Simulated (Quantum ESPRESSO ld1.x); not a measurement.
Fr82+, configuration [He] 2s2 2p1 (the NIST ground configuration).

All-electron calculation, non-relativistic Kohn-Sham, LDA (Slater exchange, VWN5 correlation), spin-unpolarised, spherical densities, point nucleus; relativity is left out, which matters for an element this heavy. Program: ld1.x of Quantum ESPRESSO 7.5.

Energy parts (hartree):
part                       energy
total                 -10196.8311
kinetic                10196.2457
electron-nucleus      -20601.8184
Hartree                  281.7508
exchange-correlation     -73.0092

Orbitals (lengths in bohr, moments of r in powers of bohr; <r^-3> diverges for s and p1/2):
orbital  occ.  eigenvalue (hartree)  <r^-3>       <r^4>      <r^2>
1s          2            -3652.5313       -   4.053e-07  0.0004019
2s          2             -880.8400       -  0.00005497   0.005791
2p          1             -872.4791   25620  0.00003301   0.004195

The highest occupied level is 2p at -23741 eV. Summed over all electrons, <r^2> = 0.01658 bohr^2, which gives a Langevin (diamagnetic) susceptibility term of -0.0131 x 10^-6 cm^3/mol. For comparison, the ionisation energy in NIST's Atomic Spectra Database is 27590 eV (theoretical). In exact Kohn-Sham theory the highest level is minus the ionisation energy, but local and semilocal functionals leave it too shallow, through self-interaction and a potential that decays too fast; potentials with the right tail come closer. The density falls to 0.001 e/bohr^3 at r = 0.27 bohr.

Beside tabulated values, note that spin-unpolarised runs miss the spin-polarisation part of the exchange energy of open shells.

Timing: the run behind this took 1.1 s (wall time) on one thread (processor not recorded).
